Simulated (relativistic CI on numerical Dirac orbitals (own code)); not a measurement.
Radial Dirac CI calculation of W³³⁺.

Command:

```sh
python run_levels.py task.json out
```

Input:

```
atom W  Z=74  charge=33  electrons=41
nucleus A=184  rms_radius_fm=5.3658
hamiltonian dirac-coulomb  breit=on  qed=on  c_scale=1
orbitals kli  potential=per-configuration
slater_scale 1
correlation none
mixing on
grid step=0.0125 r_max=13.2
scf mixing=0.4 start=green max_iterations=150 tolerance=2e-08 node_fill=0.05
configurations
  [Kr] 4d5
  [Ar] 3d10 4s2 4p5 4d6
  [Ar] 3d10 4s2 4p4 4d7
end
```

Output:

```
SCF 1: [Kr] 4d5
 iter      energy (Ha)   residual   last orbital (Ha)
    1    -15359.848823   6.85e+00    -84.09797
    2    -15506.998044   3.71e+00    -67.16752
    3    -15565.310255   1.98e-01    -51.01184
    4    -15565.492585   1.31e-01    -51.44608
    5    -15565.560288   1.31e-03    -50.84583
    6    -15565.560419   3.52e-04    -50.84889
    7    -15565.560418   4.36e-05    -50.84833
    8    -15565.560419   1.60e-06    -50.84816
    9    -15565.560419   1.52e-06    -50.84816
   10    -15565.560419   6.39e-09    -50.84817
SCF 2: [Ar] 3d10 4s2 4p5 4d6
 iter      energy (Ha)   residual   last orbital (Ha)
    1    -15350.495511   6.86e+00    -84.09797
    2    -15498.931560   3.72e+00    -67.11419
    3    -15557.565214   1.99e-01    -50.94566
    4    -15557.754774   1.30e-01    -51.39014
    5    -15557.820138   1.22e-03    -50.78767
    6    -15557.820271   2.90e-04    -50.78999
    7    -15557.820271   3.50e-05    -50.78906
    8    -15557.820272   1.62e-06    -50.78892
    9    -15557.820272   1.57e-06    -50.78893
   10    -15557.820272   6.60e-09    -50.78893
SCF 3: [Ar] 3d10 4s2 4p4 4d7
 iter      energy (Ha)   residual   last orbital (Ha)
    1    -15341.002257   6.87e+00    -84.09797
    2    -15490.746738   3.72e+00    -67.06122
    3    -15549.707010   1.99e-01    -50.88061
    4    -15549.903519   1.29e-01    -51.33607
    5    -15549.967463   1.18e-03    -50.72982
    6    -15549.967599   2.37e-04    -50.73157
    7    -15549.967602   2.49e-05    -50.73029
    8    -15549.967603   9.16e-07    -50.73020
    9    -15549.967603   1.18e-06    -50.73020
   10    -15549.967603   6.99e-09    -50.73020
orbital energies (Ha): 3p3/2 -130.3449  3d3/2 -116.2830  3d5/2 -113.9006  4s -64.2048  4p1/2 -60.5922  4p3/2 -57.3991  4d3/2 -51.5206  4d5/2 -50.8482
configuration averages (Ha): Dirac-Coulomb, Breit, QED
  4p6 4d5                     -15565.560419   17.031904   11.685686
  4p5 4d6                     -15557.820272   16.994153   11.680349
  4p4 4d7                     -15549.967603   16.956755   11.675013
levels: no., configuration, term, J, E (cm-1), weight
   1 4p6 4d5                4P   5/2              0.0  0.29
   2 4p6 4d5                6S   5/2         102466.1  0.39
   3 4p6 4d5                4G   7/2         144284.6  0.35
   4 4p6 4d5                4D   3/2         146336.7  0.39
   5 4p6 4d5                2H   11/2        153868.6  0.41
   6 4p6 4d5                4G   9/2         166339.9  0.35
   7 4p6 4d5                4D   5/2         173236.5  0.34
   8 4p6 4d5                4P   1/2         178444.7  0.50
   9 4p6 4d5                2F   7/2         191615.8  0.39
  10 4p6 4d5                2D   3/2         230699.3  0.57
  11 4p6 4d5                2D   5/2         243521.8  0.30
  12 4p6 4d5                4D   7/2         270307.1  0.52
  13 4p6 4d5                2I   11/2        277619.9  0.52
  14 4p6 4d5                4G   9/2         282151.4  0.56
lowest total energy -15538.330310 Ha
end: converged
```

Against the reference input this run has: end of the grid at 13.2 bohr. The reference run ends at -15538.330310 Ha with Breit and QED terms. The change (end of the grid at 13.2 bohr) leaves the energy and the levels as they were.
